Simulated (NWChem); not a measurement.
```json
[
 {"": "A", "SMILES": "[F][Cd][I]", "formula": "CdIF", "geometry optimised at": "PBE0/def2-SVP"},
 {"": "B", "SMILES": "[NH2][Al]([OH])[Br]", "formula": "AlNH3OBr", "geometry optimised at": "PBE0/def2-SVP"},
 {"": "C", "SMILES": "[I][In]([I])[Cl]", "formula": "InI2Cl", "geometry optimised at": "PBE0/def2-SVP"},
 {"": "D", "SMILES": "[I][Mg][SiH3]", "formula": "MgSiH3I", "geometry optimised at": "PBE0/def2-SVP"}
]
```

**Question.** Rank by lowest singlet excitation energy, lowest first, as NWChem gives it at B3LYP/def2-SVP, TDA; def2 core potentials past Kr. Flexible species stand in one conformer each, which need not be the lowest.

**Answer.** C (3.51 eV), A (4.13 eV), D (4.80 eV), B (5.57 eV)
